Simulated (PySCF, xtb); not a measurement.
C₃H₆O₂Si, SMILES O1C(=C)OC1[SiH3].

GFN2-xTB in xtb at its own geometry gives an orbital gap of 4.28 eV and a dipole moment of 1.86 D.

Geometry: PBE0-D3(BJ)/def2-SVP. This is a generated structure with no PubChem entry under its InChIKey; it may be hypothetical.

What does M06-2X/def2-TZVP (PySCF) give? (Estimate from the structure and the level; the computed values follow.)

gap 8.47 eV (levels -7.50 and 0.97 eV), dipole 1.74 D.
